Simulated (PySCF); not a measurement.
Input for PySCF:
```python
from pyscf import gto, scf, dft, solvent

mol = gto.M(
    atom='''
C    -0.190241    0.130603    1.423309
C    -0.004990    0.116648    0.059086
H    -0.287449    1.056326    1.975773
H    -0.207554   -0.779681    2.011697
C     0.086767    1.204930   -0.780612
H     0.177322    1.091179   -1.855013
H    -0.032235    2.217556   -0.417331
C     0.103564   -1.248710   -0.600348
H     0.366004   -2.021010    0.126191
H    -0.848143   -1.536620   -1.061734
H     0.861453   -1.248571   -1.388200
''',
    basis='6-31g',
    charge=-1,
    spin=0,
    verbose=3,
)

mf = dft.RKS(mol)
mf.xc = 'b3lyp'
mf = mf.PCM()
mf.with_solvent.method = 'IEF-PCM'
mf.with_solvent.eps = 7.4257
mf.with_solvent.vdw_scale = 1.0
mf.kernel()
mf.analyze()
```

Question: What is the computed number of basis functions (B3LYP/6-31G, IEF-PCM(tetrahydrofuran) run with PySCF)?

Answer: 50

Question: Estimate the HOMO energy that B3LYP/6-31G, IEF-PCM(tetrahydrofuran) returns for this input.

Answer: -2.10 eV

Question: What nuclear repulsion energy does B3LYP/6-31G, IEF-PCM(tetrahydrofuran) give?

Answer: 112.8504 Eh

Question: Estimate the HOMO-LUMO gap that B3LYP/6-31G, IEF-PCM(tetrahydrofuran) returns for this input.

Answer: 5.55 eV

Question: Predict the total energy from B3LYP/6-31G, IEF-PCM(tetrahydrofuran).

Answer: -156.6177 Eh
